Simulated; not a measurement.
`CC[N](C)[Zr]([OH])([Cl])[Cl]` + HI → `[OH][Zr]([Cl])([Cl])[I]` + `CCNC`  (ligand exchange at a Zr–N bond)

Program: an electronic-structure code. Geometries: PBE0-D4/def2-TZVP. ΔE: electronic, gas phase. CCSD(T)/CBS is the MP2 limit (def2-TZVPP, def2-QZVPP) plus CCSD(T) − MP2 in def2-TZVPP, frozen cores. DFT in def2-TZVPP. def2 core potentials past Kr. For I, Zr outer-core shells are correlated without core-valence functions, which leaves a few kJ/mol of doubt a bond. Each species was taken in one conformer, which may not be the lowest. Close contacts that the SMILES don't draw, and that count in the energies: H···Zr 2.73 Å in `CC[N](C)[Zr]([OH])([Cl])[Cl]`.

CCSD(T)/CBS gives -66.8 kJ/mol.

Task: Another level gave -64.5 kJ/mol. Which?
A. PBE-D4/def2-TZVPP
B. r2SCANh-D4/def2-TZVPP
C. BHLYP/def2-TZVPP
D. revPBE/def2-TZVPP

Result: A. PBE-D4 -64.5, r2SCANh-D4 -71.4, BHLYP -81.2, revPBE -77.1 kJ/mol.

Largest T1 diagnostic among the species: 0.015.

From BLYP to BHLYP (50 % exact exchange), in def2-TZVPP and without D4, ΔE moves by −9.0 kJ/mol. At CCSD(T), def2-SVP lies +17.1 kJ/mol from the extrapolated value and def2-TZVPP +6.8 kJ/mol. In def2-TZVPP, CCSD(T) changes the Hartree–Fock value by +34.9 kJ/mol (the triples alone add +2.5 kJ/mol) and MP2 changes it by +29.7 kJ/mol.

CCSD(T)/CBS has its own doubt, a few kJ/mol and more with outer-core shells, so smaller differences from it don't rank the levels.

Wall times of runs on species here (2 to 13 atoms): CCSD(T)/def2-QZVPP single point, 2.6 s on 2 threads; PBE0-D4/def2-TZVP vibrational analysis (3 runs), 3.6 s to 3.5 min each on 2 to 4 threads. The processor was Arm Neoverse N1 (where recorded). Some hosts were shared with other jobs. The program was a development build.
